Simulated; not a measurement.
Isoelectronic series with 69 electrons, each ion in its NIST ground configuration. Method: Dirac Kohn-Sham, PBE, spin-unpolarised, spherical densities, finite nucleus; open shells fill j = l - 1/2 first; Fermi nuclear charge, rms radius of each element as measured or else 0.836 A^(1/3) + 0.57 fm; computed with a radial shooting solver on a logarithmic mesh with Libxc functionals. Total energies (hartree) and orbital eigenvalues (eV) (* marks an orbital that is empty in some or all of the ions):

| ion | configuration | E (hartree) | 4f7/2 | 4f5/2 | 6s1/2* | 5p3/2 |
|---|---|---|---|---|---|---|
| Tm | [Xe] 4f13 6s2 | -13580.7078 | -2.5421 | -3.7368 | -3.8771 | -25.2765 |
| Hf3+ | [Xe] 4f14 5d1 | -15094.0117 | -43.1700 | -44.9184 | -25.8920 | -60.1219 |
| Re6+ | [Xe] 4f14 5d1 | -16707.2230 | -118.7910 | -121.3242 | -61.8892 | -118.2024 |
| Pt9+ | [Xe] 4f14 5d1 | -18422.0909 | -214.9504 | -218.4583 | -107.7878 | -189.3441 |
| Tl12+ | [Xe] 4f14 5d1 | -20241.5605 | -329.3644 | -334.0658 | -162.8531 | -272.3459 |
| Po15+ | [Xe] 4f14 5d1 | -22169.0174 | -460.9274 | -467.0709 | -226.8032 | -366.7002 |
| Fr18+ | [Xe] 4f14 5d1 | -24208.3863 | -608.9890 | -616.8546 | -299.5497 | -472.1434 |
| Th21+ | [Xe] 4f14 5d1 | -26364.4669 | -773.1230 | -783.0235 | -381.1197 | -588.5306 |
| Np24+ | [Xe] 4f14 5d1 | -28643.0831 | -953.0276 | -965.3103 | -471.6244 | -715.7836 |
| Cm27+ | [Xe] 4f14 5d1 | -31049.3271 | -1148.482 | -1163.531 | -571.2186 | -853.8703 |
| Es30+ | [Xe] 4f14 5d1 | -33590.9416 | -1359.309 | -1377.543 | -680.1353 | -1002.784 |
| No33+ | [Xe] 4f14 5d1 | -36275.7827 | -1585.362 | -1607.243 | -798.6498 | -1162.541 |
| Db36+ | [Xe] 4f14 5d1 | -39113.2557 | -1826.519 | -1852.547 | -927.0967 | -1333.173 |
| Hs39+ | [Xe] 4f14 5d1 | -42115.7081 | -2082.662 | -2113.379 | -1065.900 | -1514.718 |

4f7/2 drops below 6s1/2 between Tm and Hf3+. 4f7/2 drops below 5p3/2 between Hf3+ and Re6+. 4f5/2 drops below 6s1/2 between Tm and Hf3+. 4f5/2 drops below 5p3/2 between Hf3+ and Re6+.

Timing: 14 timed runs behind this took 0.16 to 0.31 s of wall time each (median 0.17 s), on one thread (processor not recorded).
